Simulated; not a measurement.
`B[N]1[CH2][AlH]1`. Charge 0, multiplicity 1.

```xyz
9

B    -1.287   -0.509   -0.785
N    -0.175   -0.281    0.017
C     0.721    0.954    0.031
Al    1.095   -0.479    1.225
H    -1.642    0.317   -1.584
H    -1.884   -1.545   -0.664
H     1.269    1.109   -0.898
H     0.209    1.865    0.339
H     1.695   -1.431    2.319
```

(1) What are the harmonic wavenumbers in cm⁻¹ at PBE0-D4/def2-TZVP (finite differences of forces, unscaled)? (Estimate.)

(2) Is this a minimum?

(3) Give the ideal-gas thermochemistry at 298.15 K and 1 bar (rigid rotor, harmonic oscillator; point group Cs, symmetry number 1).

(4) Rotational constants (cm⁻¹)?

Results:

(1) The program gave: 100, 275, 406, 461, 491, 620, 652, 668, 843, 970, 1007, 1079, 1096, 1205, 1444, 1449, 1988, 2530, 2604, 3080, 3147.

(2) Yes, all 21 modes are real.

(3) Zero-point energy 156.2 kJ/mol; H(298) − E = 173.0 kJ/mol; entropy 302.8 J/(mol·K), of which translation 161.6, rotation 103.1, vibration 38.1; G(298) − E = 82.7 kJ/mol.

(4) 0.4663, 0.1639, 0.1242.

Wall-clock times of runs on this molecule (9 atoms): PBE0-D4/def2-TZVP relaxation, 23 s; PBE0-D4/def2-TZVP vibrational analysis, 92 s. They ran on 2 threads of Arm Neoverse V2. The hosts were shared, so the times are rough. The program was a development build.
